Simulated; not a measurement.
Bk II, configuration [Rn] 5f7.5 6d1.5 7s1 (fractional occupations, a model configuration).

Calculated with a radial shooting solver on a logarithmic mesh with Libxc functionals: scalar-relativistic Kohn-Sham, BLYP, spin-polarised, spherical densities, point nucleus; open shells are filled with parallel spins first (spin-orbit coupling, left out, can overturn this in heavy ions).

Energy parts (Ry):
total: -64157.0798
kinetic: 77501.4459
electron-nucleus: -164209.0892
Hartree: 23593.0142
exchange-correlation: -1042.4508

Orbitals (lengths in bohr, moments of r in powers of bohr; r(90%) holds 90 % of the orbital's charge):
[
 {"orbital": "1s up", "occ.": "1", "eigenvalue (Ry)": "-9730.919", "<r^4>": "1.460e-07", "<r>": "0.01257", "r(90%)": "0.0234"},
 {"orbital": "1s down", "occ.": "1", "eigenvalue (Ry)": "-9730.918", "<r^4>": "1.460e-07", "<r>": "0.01257", "r(90%)": "0.0234"},
 {"orbital": "2s up", "occ.": "1", "eigenvalue (Ry)": "-1857.977", "<r^4>": "0.00001947", "<r>": "0.05275", "r(90%)": "0.0826"},
 {"orbital": "2s down", "occ.": "1", "eigenvalue (Ry)": "-1857.973", "<r^4>": "0.00001947", "<r>": "0.05275", "r(90%)": "0.0826"},
 {"orbital": "2p up", "occ.": "3", "eigenvalue (Ry)": "-1510.748", "<r^4>": "0.00001887", "<r>": "0.04999", "r(90%)": "0.0819"},
 {"orbital": "2p down", "occ.": "3", "eigenvalue (Ry)": "-1510.745", "<r^4>": "0.00001887", "<r>": "0.04999", "r(90%)": "0.0819"},
 {"orbital": "3s up", "occ.": "1", "eigenvalue (Ry)": "-477.7044", "<r^4>": "0.0006856", "<r>": "0.1363", "r(90%)": "0.200"},
 {"orbital": "3s down", "occ.": "1", "eigenvalue (Ry)": "-477.6419", "<r^4>": "0.0006855", "<r>": "0.1363", "r(90%)": "0.200"},
 {"orbital": "3p up", "occ.": "3", "eigenvalue (Ry)": "-382.6273", "<r^4>": "0.0008569", "<r>": "0.1419", "r(90%)": "0.212"},
 {"orbital": "3p down", "occ.": "3", "eigenvalue (Ry)": "-382.5612", "<r^4>": "0.0008568", "<r>": "0.1419", "r(90%)": "0.212"},
 {"orbital": "3d up", "occ.": "5", "eigenvalue (Ry)": "-307.3822", "<r^4>": "0.0006667", "<r>": "0.1295", "r(90%)": "0.200"},
 {"orbital": "3d down", "occ.": "5", "eigenvalue (Ry)": "-307.3294", "<r^4>": "0.0006665", "<r>": "0.1295", "r(90%)": "0.200"},
 {"orbital": "4s up", "occ.": "1", "eigenvalue (Ry)": "-126.1210", "<r^4>": "0.01348", "<r>": "0.2935", "r(90%)": "0.419"},
 {"orbital": "4s down", "occ.": "1", "eigenvalue (Ry)": "-126.0791", "<r^4>": "0.01348", "<r>": "0.2936", "r(90%)": "0.420"},
 {"orbital": "4p up", "occ.": "3", "eigenvalue (Ry)": "-95.16576", "<r^4>": "0.01933", "<r>": "0.3188", "r(90%)": "0.460"},
 {"orbital": "4p down", "occ.": "3", "eigenvalue (Ry)": "-95.13069", "<r^4>": "0.01932", "<r>": "0.3188", "r(90%)": "0.460"},
 {"orbital": "4d up", "occ.": "5", "eigenvalue (Ry)": "-66.54209", "<r^4>": "0.02391", "<r>": "0.3299", "r(90%)": "0.487"},
 {"orbital": "4d down", "occ.": "5", "eigenvalue (Ry)": "-66.50290", "<r^4>": "0.02387", "<r>": "0.3298", "r(90%)": "0.487"},
 {"orbital": "4f up", "occ.": "7", "eigenvalue (Ry)": "-37.05605", "<r^4>": "0.02531", "<r>": "0.3215", "r(90%)": "0.495"},
 {"orbital": "4f down", "occ.": "7", "eigenvalue (Ry)": "-36.99479", "<r^4>": "0.02521", "<r>": "0.3214", "r(90%)": "0.494"},
 {"orbital": "5s up", "occ.": "1", "eigenvalue (Ry)": "-29.45418", "<r^4>": "0.2272", "<r>": "0.6009", "r(90%)": "0.847"},
 {"orbital": "5s down", "occ.": "1", "eigenvalue (Ry)": "-29.25722", "<r^4>": "0.2250", "<r>": "0.5994", "r(90%)": "0.844"},
 {"orbital": "5p up", "occ.": "3", "eigenvalue (Ry)": "-19.65856", "<r^4>": "0.3816", "<r>": "0.6797", "r(90%)": "0.965"},
 {"orbital": "5p down", "occ.": "3", "eigenvalue (Ry)": "-19.40698", "<r^4>": "0.3778", "<r>": "0.6778", "r(90%)": "0.962"},
 {"orbital": "5d up", "occ.": "5", "eigenvalue (Ry)": "-10.02763", "<r^4>": "0.7413", "<r>": "0.7874", "r(90%)": "1.14"},
 {"orbital": "5d down", "occ.": "5", "eigenvalue (Ry)": "-9.73354", "<r^4>": "0.7375", "<r>": "0.7854", "r(90%)": "1.14"},
 {"orbital": "6s up", "occ.": "1", "eigenvalue (Ry)": "-4.95274", "<r^4>": "5.191", "<r>": "1.305", "r(90%)": "1.85"},
 {"orbital": "6s down", "occ.": "1", "eigenvalue (Ry)": "-4.68113", "<r^4>": "5.380", "<r>": "1.315", "r(90%)": "1.87"},
 {"orbital": "6p up", "occ.": "3", "eigenvalue (Ry)": "-2.57963", "<r^4>": "13.39", "<r>": "1.629", "r(90%)": "2.35"},
 {"orbital": "6p down", "occ.": "3", "eigenvalue (Ry)": "-2.36504", "<r^4>": "14.31", "<r>": "1.652", "r(90%)": "2.39"},
 {"orbital": "5f up", "occ.": "7", "eigenvalue (Ry)": "-1.26288", "<r^4>": "5.417", "<r>": "1.152", "r(90%)": "1.83"},
 {"orbital": "5f down", "occ.": "0.5", "eigenvalue (Ry)": "-0.97034", "<r^4>": "6.554", "<r>": "1.180", "r(90%)": "1.89"},
 {"orbital": "7s up", "occ.": "1", "eigenvalue (Ry)": "-0.79442", "<r^4>": "240.0", "<r>": "3.376", "r(90%)": "4.86"},
 {"orbital": "7s down", "occ.": "0", "eigenvalue (Ry)": "-0.69300", "<r^4>": "282.7", "<r>": "3.498", "r(90%)": "5.06"},
 {"orbital": "6d up", "occ.": "1.5", "eigenvalue (Ry)": "-0.65003", "<r^4>": "122.3", "<r>": "2.672", "r(90%)": "4.11"},
 {"orbital": "6d down", "occ.": "0", "eigenvalue (Ry)": "-0.52159", "<r^4>": "163.6", "<r>": "2.830", "r(90%)": "4.41"}
]

The highest occupied level is 6d up at -8.844 eV. The configuration is held as typed, so some empty levels lie below it. The density falls to 0.001 e/bohr^3 at r = 4.59 bohr.

The calculation behind this needed 0.54 s (wall time) on one thread (processor not recorded).
